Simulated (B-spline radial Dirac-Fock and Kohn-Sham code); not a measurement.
Electron momentum distribution of Ac³⁰⁺: Compton profiles

System: actinium as Ac³⁰⁺, [Kr] 4d10 4f13.

These are calculated numbers from a radial B-spline solver; the model is the impulse approximation on Dirac-Fock densities. pz is in atomic units of momentum; subshell profiles are per electron, for a selection of subshells; open shells are spread over both j values by their weights.

```csv
pz,J total,J 2s1/2,J 2p3/2,J 3d5/2,J 4f7/2
0,2.717,0.0280,0.0158,0.0262,0.0479
0.6,2.709,0.0280,0.0158,0.0262,0.0479
0.8,2.704,0.0279,0.0158,0.0262,0.0479
1,2.696,0.0279,0.0158,0.0262,0.0479
1.2,2.686,0.0279,0.0158,0.0262,0.0479
1.4,2.675,0.0278,0.0158,0.0262,0.0479
1.6,2.662,0.0277,0.0158,0.0262,0.0479
1.8,2.647,0.0277,0.0158,0.0262,0.0479
2,2.629,0.0276,0.0158,0.0262,0.0479
2.5,2.578,0.0274,0.0158,0.0262,0.0479
3,2.512,0.0272,0.0158,0.0261,0.0478
4,2.341,0.0266,0.0158,0.0261,0.0473
5,2.121,0.0258,0.0158,0.0261,0.0457
7,1.615,0.0239,0.0157,0.0257,0.0383
10,0.9990,0.0203,0.0154,0.0238,0.0222
15,0.5027,0.0138,0.0142,0.0172,0.00618
20,0.2870,0.00822,0.0121,0.00998,0.00155
30,0.1147,0.00230,0.00730,0.00247,0.000113
40,0.05485,0.000830,0.00373,0.000571,1.15e-05
60,0.01797,0.000662,0.000855,4.07e-05,< 1e-6
100,0.004159,0.000309,6.27e-05,< 1e-6,< 1e-6
```

J(0) = 2.717. The 4d5/2 subshell gives the largest part, 14 %.

Mean momentum ⟨p⟩ by subshell (a.u.): 1s1/2 105, 2s1/2 37.2, 2p1/2 48.4, 2p3/2 39.8, 3s1/2 18.6, 3p1/2 22.1, 3p3/2 19.5, 3d3/2 23.5, 3d5/2 22.7, 4s1/2 10.0, 4p1/2 11.3, 4p3/2 10.3, 4d3/2 11.6, 4d5/2 11.2, 4f5/2 12.3, 4f7/2 12.2.
